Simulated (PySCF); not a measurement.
Input for PySCF:
```python
from pyscf import gto, scf, dft
from pyscf.geomopt import geometric_solver
from pyscf.hessian import thermo

mol = gto.Mole()
mol.atom = '''
    C    -0.000000   -0.000000   -0.680223
    F     0.000000    0.000000    0.453482
'''
mol.basis = '3-21g'
mol.charge = 1
mol.spin = 0
mol.verbose = 3
mol.build()

def method(m):
    mf = dft.RKS(m)
    mf.xc = 'pbe0'
    return mf

conv, mol_eq = geometric_solver.kernel(method(mol), maxsteps=100, convergence_set='GAU_TIGHT')
print('optimisation converged:', conv)
print(mol_eq.tostring(format='xyz'))
mf = method(mol_eq)
mf.kernel()
hess = mf.Hessian().kernel()
freq = thermo.harmonic_analysis(mf.mol, hess)
print('frequencies / cm-1', freq['freq_wavenumber'].round(1))
th = thermo.thermo(mf, freq['freq_au'], 298.15, 101325)
thermo.dump_thermo(mf.mol, th)
```

Q: What is the computed nuclear repulsion energy (PBE0/3-21G, optimisation and frequencies (PySCF))?

A: 23.5953 Eh

Q: Give the HOMO energy at the level PBE0/3-21G, optimisation and frequencies.

A: -22.31 eV

Q: Estimate the number of basis functions that PBE0/3-21G, optimisation and frequencies returns for this input.

A: 18
